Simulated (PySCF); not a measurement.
Field gradients from PBE0/pcSseg-1 densities (PySCF, non-relativistic) at GFN2-xTB geometries, isolated species, one conformer each; χzz is the principal value of largest magnitude, with Q(14N) = 0.02044 b, Q(17O) = −0.0256 b. GFN2-xTB bond lengths can be off by several hundredths of an ångström, more for odd bonds, and the gradients follow them. With so small a basis the couplings can be 20 % off.

(1) Rank these 14N sites by the size of the quadrupole coupling, smallest first.
A. The nitrogen bridging silicon atoms of `O=S1(=O)C=C(N([SiH3])[SiH3])CC1`
B. The imine nitrogen of `C=N[C@@]12CCC[C@@H]1C2`
C. The imine nitrogen of `C=C/C=N/C(C)=C\C`
D. The imine nitrogen of `[H]/N=C\[C@@H]1CCCC1=C`

(2) Rank these 17O sites by the size of the quadrupole coupling, smallest first.
A. The sulfonyl oxygen of `O=S1(=O)C=C(N([SiH3])[SiH3])CC1`
B. The silanol oxygen of `O[Si]1(CCl)[SiH2][SiH2][SiH2][SiH2]1`
C. The ring oxygen of `FCc1ccon1`

Results:

(1) A (3.185 MHz), D (4.953 MHz), C (5.415 MHz), B (5.697 MHz).

(2) A (8.031 MHz), B (9.166 MHz), C (10.71 MHz).

All sites together:

```tsv
nucleus	site	Vzz (au)	η	χzz (MHz)
14N	the imine nitrogen of [H]/N=C\[C@@H]1CCCC1=C	-1.031	0.35	-4.953
14N	the imine nitrogen of C=N[C@@]12CCC[C@@H]1C2	-1.186	0.45	-5.697
14N	the imine nitrogen of C=C/C=N/C(C)=C\C	-1.127	0.34	-5.415
14N	the nitrogen bridging silicon atoms of O=S1(=O)C=C(N([SiH3])[SiH3])CC1	-0.663	0.64	-3.185
17O	the ring oxygen of FCc1ccon1	1.780	0.10	-10.71
17O	the silanol oxygen of O[Si]1(CCl)[SiH2][SiH2][SiH2][SiH2]1	1.524	0.48	-9.166
17O	the sulfonyl oxygen of O=S1(=O)C=C(N([SiH3])[SiH3])CC1	1.335	0.06	-8.031
```

Time and hardware: 6 timed runs behind this (PBE0/pcSseg-1 NMR shielding; inputs of 11 to 21 atoms) took 15 s to 1.9 min of wall time each (median 36 s), on one thread of various AMD EPYC and Arm Neoverse processors (where recorded). Some hosts were shared, so the times are rough.
